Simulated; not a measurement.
# Nudged elastic band run: B$_{9}$N$_{10}$

Input file:

```yaml
crystal:
  lattice:
    - [7.53, 0.0, 0.0]
    - [-3.765, 6.521171, 0.0]
    - [0.0, 0.0, 11.0]
  atoms:
    - { symbol: B, position: [0.00496565, -0.0046761, 0.1226064] }
    - { symbol: "N", position: [0.2264413, 0.11187136, 0.09209097] }
    - { symbol: B, position: [0.00344931, 0.34117449, 0.09107609] }
    - { symbol: "N", position: [0.22274547, 0.44413453, 0.09068437] }
    - { symbol: B, position: [0.00037434, 0.66733947, 0.08486368] }
    - { symbol: "N", position: [0.22312802, 0.777162, 0.08667724] }
    - { symbol: B, position: [0.33295028, -8.38e-05, 0.0848614] }
    - { symbol: "N", position: [0.5555182, 0.11073532, 0.07977122] }
    - { symbol: B, position: [0.33421799, 0.3312331, 0.08859629] }
    - { symbol: "N", position: [0.55627645, 0.44401293, 0.08183626] }
    - { symbol: B, position: [0.33363386, 0.66665675, 0.08833624] }
    - { symbol: "N", position: [0.55615568, 0.77754446, 0.09068504] }
    - { symbol: B, position: [0.65911669, -0.00315848, 0.09107564] }
    - { symbol: "N", position: [0.88563973, 0.11464866, 0.10704262] }
    - { symbol: B, position: [0.66685575, 0.33343357, 0.08048532] }
    - { symbol: "N", position: [0.88955437, 0.44477148, 0.07977282] }
    - { symbol: B, position: [0.66905662, 0.6660719, 0.08859804] }
    - { symbol: "N", position: [0.88841788, 0.77384702, 0.09209481] }
    - { symbol: "N", position: [0.93580009, 0.06448313, 0.23339115], spin: 0.49 }
magnetization:
  spin_polarized: true
basis:
  ecutwfc: 420.0
kpoints:
  mp_grid: { grid: [2, 2, 1] }
hamiltonian:
  xc: pbe
scf:
  occupations: { method: gaussian, width: 0.02 }
  lower_state_search: "off"
neb:
  images: 3
  f_tol: 0.05
  initial_path: linear
  max_iterations: 80
  final_atoms:
    - { symbol: B, position: [0.00037435, 0.00067282, 0.08486368] }
    - { symbol: "N", position: [0.22312803, 0.11049535, 0.08667724] }
    - { symbol: B, position: [0.00496566, 0.32865725, 0.1226064] }
    - { symbol: "N", position: [0.22644131, 0.44520471, 0.09209097] }
    - { symbol: B, position: [0.00344932, 0.67450784, 0.09107609] }
    - { symbol: "N", position: [0.22274548, 0.77746788, 0.09068437] }
    - { symbol: B, position: [0.33363387, -9.9e-06, 0.08833624] }
    - { symbol: "N", position: [0.55615569, 0.11087781, 0.09068504] }
    - { symbol: B, position: [0.33295029, 0.33324955, 0.0848614] }
    - { symbol: "N", position: [0.55551821, 0.44406867, 0.07977122] }
    - { symbol: B, position: [0.334218, 0.66456645, 0.08859629] }
    - { symbol: "N", position: [0.55627646, 0.77734628, 0.08183626] }
    - { symbol: B, position: [0.66905663, -0.00059475, 0.08859804] }
    - { symbol: "N", position: [0.88841789, 0.10718037, 0.09209481] }
    - { symbol: B, position: [0.6591167, 0.33017487, 0.09107564] }
    - { symbol: "N", position: [0.88563974, 0.44798201, 0.10704262] }
    - { symbol: B, position: [0.66685576, 0.66676692, 0.08048532] }
    - { symbol: "N", position: [0.88955438, 0.77810483, 0.07977282] }
    - { symbol: "N", position: [0.9358001, 0.39781648, 0.23339115] }
  order_check: true
```

Command:

```bash
$ dft run input.yaml --threads 2 --pin off --max-ram 5120MiB --backend cpu --events-out ev --progress --plain --runs-dir out
```

Output, in part (warnings, iteration lines):

```
NEB end point (image 0): max|allowed force component| = 4.571e-3 eV/Å (the criterion of neb.relax_end_points is 1.000e-2)
NEB end point (image 4): max|allowed force component| = 4.573e-3 eV/Å (the criterion of neb.relax_end_points is 1.000e-2)
WARN: NEB: the barrier is in doubt: a check of the path was left unfinished. Check it with more images (neb.images), a lower neb.f_tol or relaxed end points, with more memory where climbing_image_order says no_room, or from a path moved off its symmetry (neb.initial_path) where it says another_state
NEB iter   1: max|band force component| = 3.160e0 eV/Å  barrier→ = 1.4925 eV  barrier← = 1.4925 eV  Δτ_max = 0.1437 Å  (76 SCF iters)
NEB iter   2: max|band force component| = 1.437e0 eV/Å  barrier→ = 1.1174 eV  barrier← = 1.1174 eV  Δτ_max = 0.1354 Å  (33 SCF iters)
NEB iter   3: max|band force component| = 7.945e-1 eV/Å  barrier→ = 0.9323 eV  barrier← = 0.9323 eV  Δτ_max = 0.0916 Å  (33 SCF iters)
NEB iter   4: max|band force component| = 6.435e-1 eV/Å  barrier→ = 0.8817 eV  barrier← = 0.8817 eV  Δτ_max = 0.1979 Å  (31 SCF iters)
NEB iter   5: max|band force component| = 1.299e0 eV/Å  barrier→ = 1.2514 eV  barrier← = 1.2514 eV  Δτ_max = 0.0986 Å  (35 SCF iters)
NEB iter   6: max|band force component| = 1.823e0 eV/Å  barrier→ = 1.3627 eV  barrier← = 1.3627 eV  CI = image 3  Δτ_max = 0.2000 Å  (35 SCF iters)
NEB iter   7: max|band force component| = 1.519e0 eV/Å  barrier→ = 1.2324 eV  barrier← = 1.2324 eV  CI = image 3  Δτ_max = 0.1007 Å  (42 SCF iters)
NEB iter   8: max|band force component| = 1.344e0 eV/Å  barrier→ = 1.2602 eV  barrier← = 1.2602 eV  CI = image 3  Δτ_max = 0.1063 Å  (39 SCF iters)
NEB iter   9: max|band force component| = 8.946e-1 eV/Å  barrier→ = 1.3766 eV  barrier← = 1.3766 eV  CI = image 3  Δτ_max = 0.0990 Å  (41 SCF iters)
NEB iter  10: max|band force component| = 3.834e-1 eV/Å  barrier→ = 1.3454 eV  barrier← = 1.3454 eV  CI = image 3  Δτ_max = 0.0292 Å  (38 SCF iters)
NEB iter  11: max|band force component| = 1.161e-1 eV/Å  barrier→ = 1.3380 eV  barrier← = 1.3380 eV  CI = image 3  Δτ_max = 0.0119 Å  (32 SCF iters)
NEB iter  12: max|band force component| = 6.793e-2 eV/Å  barrier→ = 1.3373 eV  barrier← = 1.3373 eV  CI = image 3  Δτ_max = 0.0082 Å  (31 SCF iters)
NEB iter  13: max|band force component| = 2.291e-2 eV/Å  barrier→ = 1.3372 eV  barrier← = 1.3372 eV  CI = image 3  CI's point: of a kind that is not told: a solve is, or may be, on another electronic state  Δτ_max = 0.0000 Å  (213 SCF iters)
```

It converged. The profile has 2 maxima (images 1, 3) with wells between them (image 2): this band takes more than one step, which may be the mechanism or a detour left from its start path. Neighbouring images differ by up to 1.3 eV, so the band resolves the path poorly. By the program's own check the climbing image is of a kind that is not told: a solve is, or may be, on another electronic state. Limits of this set-up: slab without dipole correction.

Final band (atoms are numbered from 1 in the order of the input):

```tsv
image	path coordinate (Å)	energy (eV)	B1–N19 (Å)	N14–N19 (Å)	B3–N19 (Å)
0	0.00	0.00	1.52	1.54	2.45
1	0.89	0.29	1.59	1.55	1.77
2	1.78	0.02	2.36	1.54	1.53
3	2.66	1.34	3.08	2.11	1.49
4	3.42	0.00	3.65	2.56	1.52
```

Run time: 12 min on 2 threads of Arm Neoverse V2 (shared host), peak memory 1.7 GiB.
